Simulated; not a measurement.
Values are calculated unless marked as measured or tabulated.
All-electron atom: Re in [Xe] 4f14 5d5 6s2 (the NIST ground configuration). Level of theory: scalar-relativistic Kohn-Sham, PBE, spin-polarised, spherical densities, point nucleus; open shells are filled with parallel spins first (spin-orbit coupling, left out, can overturn this in heavy ions) (a radial shooting solver on a logarithmic mesh with Libxc functionals).

Normalised radial functions P(r) = r R(r), r in bohr:

| r | 5p down | 6s up | 6s down |
|---|---|---|---|
| 0.001965 | 0.0057 | 0.0351 | 0.0309 |
| 0.002663 | 0.0094 | 0.0425 | 0.0374 |
| 0.003638 | 0.0157 | 0.0503 | 0.0444 |
| 0.004931 | 0.0257 | 0.0573 | 0.0505 |
| 0.006736 | 0.0421 | 0.0617 | 0.0544 |
| 0.00913 | 0.0665 | 0.0607 | 0.0535 |
| 0.01247 | 0.1032 | 0.0502 | 0.0443 |
| 0.0169 | 0.1511 | 0.0273 | 0.0240 |
| 0.02291 | 0.2066 | -0.0094 | -0.0083 |
| 0.0313 | 0.2550 | -0.0554 | -0.0489 |
| 0.04242 | 0.2615 | -0.0910 | -0.0802 |
| 0.05795 | 0.1806 | -0.0889 | -0.0783 |
| 0.07853 | -0.0084 | -0.0267 | -0.0235 |
| 0.1073 | -0.2571 | 0.0789 | 0.0696 |
| 0.1454 | -0.3772 | 0.1386 | 0.1222 |
| 0.1986 | -0.1759 | 0.0589 | 0.0519 |
| 0.2692 | 0.2780 | -0.1203 | -0.1061 |
| 0.3678 | 0.5604 | -0.1945 | -0.1714 |
| 0.4985 | 0.2514 | -0.0142 | -0.0122 |
| 0.681 | -0.4847 | 0.2583 | 0.2278 |
| 0.9229 | -1.0085 | 0.2899 | 0.2539 |
| 1.261 | -0.9788 | -0.0185 | -0.0193 |
| 1.709 | -0.5920 | -0.4256 | -0.3794 |
| 2.334 | -0.2274 | -0.6511 | -0.5979 |
| 3.164 | -0.0561 | -0.5892 | -0.5843 |
| 4.322 | -0.0073 | -0.3589 | -0.4024 |
| 5.858 | -0.0005 | -0.1512 | -0.2008 |
| 8.003 | 0.0000 | -0.0386 | -0.0657 |
| 10.85 | 0.0000 | -0.0056 | -0.0131 |

5p down: eigenvalue -45.128 eV, 3 radial nodes at r = 0.0777, 0.225, 0.559 bohr, <r> = 1.20 bohr, 90 % of the charge inside 1.76 bohr. 6s up: eigenvalue -6.562 eV, 5 radial nodes at r = 0.0214, 0.0854, 0.221, 0.506, 1.24 bohr, <r> = 2.99 bohr, 90 % of the charge inside 4.44 bohr. 6s down: eigenvalue -4.808 eV, 5 radial nodes at r = 0.0214, 0.0854, 0.221, 0.506, 1.24 bohr, <r> = 3.26 bohr, 90 % of the charge inside 4.92 bohr.

Run time: the run behind this took 0.32 s on one thread (processor not recorded).
